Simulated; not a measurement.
Reactions of CH3AlClFO, SMILES `[OH][Al]([F])[CH2]Cl`.

Computed with an electronic-structure code on PBE0-D4/def2-TZVP structures; ΔE is electronic, products minus reactants. CCSD(T)/CBS adds triple-zeta CCSD(T) − MP2 to the extrapolated MP2 energy (def2 sets, frozen cores). This one scheme is used for every species, atoms too. Functionals use def2-TZVPP. Open shells (•) are unrestricted, without spin–orbit coupling. Spin–orbit coupling would lower the free atoms: a little for Al, C, Cl, F, O. def2 core potentials past Kr. For Se, Te outer-core shells are correlated without core-valence functions, so the limit isn't a true one: a few kJ/mol of doubt a bond, and 10 to 20 or more in all where bonds break to atoms. Scalar relativity is left out up to krypton. One conformer a species, not always the lowest. Close contacts that the SMILES don't draw, and that count in the energies: Cl···Al 2.59 Å in `[OH][Al]([F])[CH2]Cl`; Se···Al 2.74 Å in `[OH][Al]([F])[CH2][SeH]`; Cl···Al 2.60 Å in `[CH3][Al]([OH])[CH2]Cl`.

```csv
reaction,ωB97M-V (eV),PBE-D4 (eV),CCSD(T)/CBS(def2) (eV)
`[OH][Al]([F])[CH2]Cl` + HCl → `[OH][Al]([F])[Cl]` + `CCl`,-1.60,-1.54,-1.64
`[OH][Al]([F])[CH2]Cl` + H–F → `[OH][Al]([F])[F]` + `CCl`,-1.81,-1.71,-1.84
`[OH][Al]([F])[CH2]Cl` + H₂Te → `[OH][Al]([F])[TeH]` + `CCl`,-1.11,-1.16,-1.22
`[OH][Al]([F])[CH2]Cl` + H₂Se → `[OH][Al]([F])[CH2][SeH]` + HCl,-0.31,-0.35,-0.37
`[OH][Al]([F])[CH2]Cl` + `FB(Cl)[SeH]` → `[OH][Al]([F])[SeH]` + `FB(Cl)CCl`,-0.59,-0.53,-0.61
`[OH][Al]([F])[CH2]Cl` → `[CH2]` (triplet) + `[OH][Al]([F])[Cl]`,2.68,2.80,2.60
`[OH][Al]([F])[CH2]Cl` + `BO` → `B[O][Al]([OH])[F]` + `CCl`,-1.28,-1.16,-1.34
`[OH][Al]([F])[CH2]Cl` → Al• + C• + Cl• + F• + 3 H• + O•,31.22,31.65,31.31
`[OH][Al]([F])[CH2]Cl` + CH₄ → `[CH3][Al]([OH])[CH2]Cl` + H–F,1.94,1.85,1.93
`[OH][Al]([F])[CH2]Cl` + CH₃OH → `C[O][Al]([OH])[CH2]Cl` + H–F,0.57,0.55,0.54
```

Largest T1 diagnostic: 0.018, for Al•.

Wall-clock times of runs on species here (2 to 12 atoms): PBE-D4/def2-TZVPP single point (20 runs), 0.2 to 4.5 s each on 2 to 4 threads, plus one NVIDIA H100 GPU for one of the runs; PBE0-D4/def2-TZVP vibrational analysis (18 runs), 1.2 s to 2.8 min each on 2 to 4 threads. They ran on various AMD EPYC, Arm Neoverse and Intel Xeon processors (where recorded). Some hosts and some GPUs were shared with other jobs. The program was a development build.
